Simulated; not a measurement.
Input:

Input:
```yaml
crystal:
  periodic: [false, false, false]
  atoms:
    - {symbol: C, position_ang: [-1.15878554, -0.23099395, -0.04654759]}
    - {symbol: Si, position_ang: [0.47520641, 0.09472832, 0.01908870]}
    - {symbol: H, position_ang: [-2.20799381, -0.44014462, -0.08869354]}
    - {symbol: H, position_ang: [1.49426260, -0.96659357, 0.10401088]}
    - {symbol: H, position_ang: [1.01355473, 1.46650544, -0.00327365]}
basis:
  gaussian:
    orbitals: def2-TZVPD
hamiltonian:
  xc: {name: HSE06}
magnetization: {spin_polarized: true, initial_magnetization: 1}
output: {forces: true}
```

Q: Predict the final energy.

A: -329.09729 Eh (HSE06/def2-TZVPD). The basis has 107 functions.
